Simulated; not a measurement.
Reaction (ligand exchange at the Si–C bond): `B/N=C(/O)[SiH3]` + `C[S][Mg][OH]` → `C[S][Mg][O][SiH3]` + `BN=CO`

Program: an electronic-structure code. Geometries: PBE0-D4/def2-TZVP. ΔE: electronic, gas phase. CCSD(T)/CBS is the MP2 limit (def2-TZVPP, def2-QZVPP) plus CCSD(T) − MP2 in def2-TZVPP, frozen cores. DFT in def2-TZVPP. For Mg outer-core shells are correlated without core-valence functions, which leaves a few kJ/mol of doubt a bond. One conformer a species, not always the lowest.

```tsv
species	B97M-V energy (Eh)
`B/N=C(/O)[SiH3]`	-486.02649
`C[S][Mg][OH]`	-713.97782
`C[S][Mg][O][SiH3]`	-1004.65503
`BN=CO`	-195.40191
```

(1) Work out ΔE.

Largest T1 diagnostic among the species: 0.015.

Results:

(1) ΔE = (-1004.65503) + (-195.40191) − (-486.02649) − (-713.97782) = -0.05263 Eh = -1.43 eV. CCSD(T)/CBS gives -1.36 eV.

From BLYP to BHLYP (50 % exact exchange), in def2-TZVPP and without D4, ΔE moves by −0.16 eV. In def2-TZVPP, CCSD(T) changes the Hartree–Fock value by +0.25 eV (the triples alone add +0.04 eV) and MP2 changes it by +0.24 eV. The D4 term adds +0.05 eV with B3LYP and +0.03 eV with PBE0; it sums over pairs of atoms, weighted by their polarisabilities, and B3LYP, whose exchange is more repulsive, gets the larger term.

B3LYP here is the variant with VWN-RPA as its local correlation; programs differ in this.

Wall-clock times of runs on species here (8 to 11 atoms): PBE0-D4/def2-TZVPP single point (4 runs), 2.8 to 6 s each on 2 to 4 threads; PBE0-D4/def2-TZVP vibrational analysis (4 runs), 80 s to 2.2 min each on 2 to 4 threads, plus one NVIDIA H100 GPU for one of the runs. They ran on various AMD EPYC and Arm Neoverse processors (where recorded). Some hosts and some GPUs were shared, so the times are rough. The program was a development build.
